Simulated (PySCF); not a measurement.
A series of related molecules

Method: GIAO CAM-B3LYP/pcSseg-1 magnetisability, rotational g tensor and spin-rotation constants, non-relativistic, gas phase (PySCF). Geometry: GFN2-xTB.

Each molecule in one low-energy conformer. The parent is CC/C=C\C(=O)Cl.

The calculation is non-relativistic, which matters for the atoms heavier than Zn.

Question: How does the isotropic susceptibility change along this series?
- CC/C=C\C(=O)Cl (base)
- CC/C=C/C(=O)Br (Cl replaced by Br)
- CC(C)/C=C\C(=O)Cl (C2H5 replaced by iPr)
- CO/C=C\C(=O)Cl (C2H5 replaced by OCH3)

Answer: 
| molecule | χ, cgs (10⁻⁶ cm³/mol) | magnetisability anisotropy (10⁻³⁰ J/T²) |
| --- | --- | --- |
| CC/C=C\C(=O)Cl | -65.4 | 268 |
| CC/C=C/C(=O)Br | -74.2 | 269 |
| CC(C)/C=C\C(=O)Cl | -78.2 | 277 |
| CO/C=C\C(=O)Cl | -59.2 | 114 |

The isotropic susceptibility is lowest for CC(C)/C=C\C(=O)Cl and highest for CO/C=C\C(=O)Cl.

Cost: 4 timed runs behind this (inputs of 12 to 17 atoms) took 35 to 51 s of wall time each, on one thread of Arm Neoverse V1. The hosts were shared with other jobs, which can slow a run.
